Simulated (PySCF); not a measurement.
Al(Cl)(OH)2 (AlClH2O2), SMILES [OH][Al]([OH])[Cl]. Atoms are numbered in the order given.

```xyz
6

Al     0.0011     0.4154     0.0000
Cl    -0.0328    -1.6739     0.0000
O     -1.4818     1.2206     0.0000
H     -1.5792     2.1739     0.0000
O      1.4556     1.2783     0.0000
H      2.3321     0.8913     0.0000
```
Charge 0, spin multiplicity 1.

The structure is a stationary point at PBE0-D3(BJ)/def2-SVP. The values are those of a single conformer.

Calculation: r2SCAN/def2-TZVPD in PySCF.

Mulliken values depend strongly on the basis, most of all with diffuse functions as here. ESP charges are fitted to the potential on shells at 1.4 to 2.0 van der Waals radii. Atomic charges (e):

| atom | meta-Löwdin | IAO | Mulliken | ESP fit |
|---|---|---|---|---|
| Al1 | 1.21 | 1.29 | 0.70 | 0.99 |
| Cl2 | -0.35 | -0.37 | -0.33 | -0.30 |
| O3 | -0.79 | -0.84 | -0.46 | -0.75 |
| H4 | 0.36 | 0.38 | 0.30 | 0.42 |
| O5 | -0.80 | -0.84 | -0.49 | -0.74 |
| H6 | 0.36 | 0.38 | 0.29 | 0.37 |
